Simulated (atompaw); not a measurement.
Pseudopotential generation for zinc: PAW (atompaw), PBEsol, scalar-relativistic.

zinc, PAW, made with atompaw 4.2.0.5 (PBEsol, scalar-relativistic). Core [Ne], reference 3s2 3p6 3d10 4s2 4p0. Waves: 3s (bound): rc 1.20 bohr; 4s (bound): rc 1.45 bohr; 3p (bound): rc 1.00 bohr; 4p (bound, empty): rc 1.45 bohr; 3d (bound): rc 0.70 bohr; 3d channel at 1.85 Ry: rc 1.45 bohr; 4f channel at 0.15 Ry: rc 1.30 bohr; 4f channel at 2 Ry: rc 1.45 bohr. Local part: bessel scheme, radius 1.20 bohr. Core correction: smooth core density matched at 1.15 bohr. Augmentation charge: besselshape compensation charge, radius 1.20 bohr; PAW radius 1.45 bohr; waves and projectors: custom rrkj gramschmidtortho.

What the tests gave:

```
Cutoffs needed                                           : 300 Ry and over 300 Ry (the cutoffs (Ry, on a coarse ladder) from which the occupation-weighted sum of valence levels, in a spherical-Bessel basis at the reference potential, stays within 10 and 1 mRy of its value at 400 Ry)
Ghost test                                               : no extra level below or beside the all-electron valence levels (s, p, d, f tested) (spherical-Bessel basis up to 400 Ry, 20 bohr box)
Lowest eigenvalue of the overlap operator                : 0.01 (p channel)
Overlap eigenvalues printed by atompaw (projector basis) : 0.0244, 0.153, 0.273, 13.3, 15.5, 18.3, 43.4, 2.61e+03
Share of each valence orbital outside the PAW sphere     : 3s 1 %, 4s 90 %, 3p 2 %, 4p 98 %, 3d 14 %
```

Generation and tests took about 5.4 s on one core of a shared server CPU.
